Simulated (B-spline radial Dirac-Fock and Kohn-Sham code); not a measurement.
Md: non-radiative channels of the 3d5/2 vacancy

System: atomic mendelevium in the configuration [Rn] 5f13 7s2.

Level of theory: independent-particle radiative and Coulomb Auger rates from relativistic LDA hole-state orbitals, with Dirac-Fock energies; a B-spline atomic structure program. Kinetic energies are configuration averages from the vacuum level; the two-hole energies are estimated from single-hole states.

```csv
transition,kinetic energy (eV),width (meV),share (%)
M5-N1N5,1509.6,134,3.0
M5-N2N5,1711.5,134,3.0
M5-N3N5,2115.2,186,4.1
M5-N4N5,2429.5,272,6.0
M5-N5N5,2501.0,295,6.6
M5-N4N7,–,169,3.8
M5-N5N6,–,264,5.9
M5-N5N7,–,430,9.6
M5-N6N7,–,778,17.3
M5-N7N7,–,528,11.8
```

A dash stands for an energy that rests on an unreliable hole state.

The listed channels hold 71 % of the non-radiative rate. Summed by principal shells, of 4.49 eV in all: MNN 77.6 %, MNO 20.3 %, MOO 1.4 %, MNP 0.6 %.

Values without a named source are computed, but for edge energies of neutral atoms, which are taken from tables.
